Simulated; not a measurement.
Ag3+, configuration [Kr] 4d8. Calculated with a radial shooting solver on a logarithmic mesh with Libxc functionals: Dirac Kohn-Sham, BLYP, spin-unpolarised, spherical densities, finite nucleus; open shells are shared between the two j in proportion to 2j + 1; Fermi nuclear charge, rms radius 4.5454 fm.

Unscreened Slater integrals over Kohn-Sham orbitals (cm^-1). Large and small components are both included.

\begin{tabular}{lr}
integral & value \\ \hline
F0(4d5/2,4d5/2) & 157980 \\
F2(4d5/2,4d5/2) & 79143 \\
F4(4d5/2,4d5/2) & 51904 \\
F0(4d5/2,4d3/2) & 158840 \\
F2(4d5/2,4d3/2) & 79565 \\
G2(4d5/2,4d3/2) & 79521 \\
G4(4d5/2,4d3/2) & 52159 \\
F0(4d5/2,4p3/2) & 174880 \\
F2(4d5/2,4p3/2) & 86972 \\
G1(4d5/2,4p3/2) & 109860 \\
G3(4d5/2,4p3/2) & 67313 \\
F0(4d5/2,4p1/2) & 176840 \\
G3(4d5/2,4p1/2) & 66786 \\
F0(4d3/2,4d3/2) & 159710 \\
F2(4d3/2,4d3/2) & 80007 \\
F0(4d3/2,4p3/2) & 176050 \\
F2(4d3/2,4p3/2) & 87812 \\
G1(4d3/2,4p3/2) & 111140 \\
G3(4d3/2,4p3/2) & 68132 \\
F0(4d3/2,4p1/2) & 178060 \\
G1(4d3/2,4p1/2) & 110610 \\
F0(4p3/2,4p3/2) & 198330 \\
F2(4p3/2,4p3/2) & 104000 \\
F0(4p3/2,4p1/2) & 201250 \\
G2(4p3/2,4p1/2) & 105210 \\
F0(4p1/2,4p1/2) & 204350 \\
\end{tabular}

The calculation behind this took 0.2 s of wall time on one thread (processor not recorded).
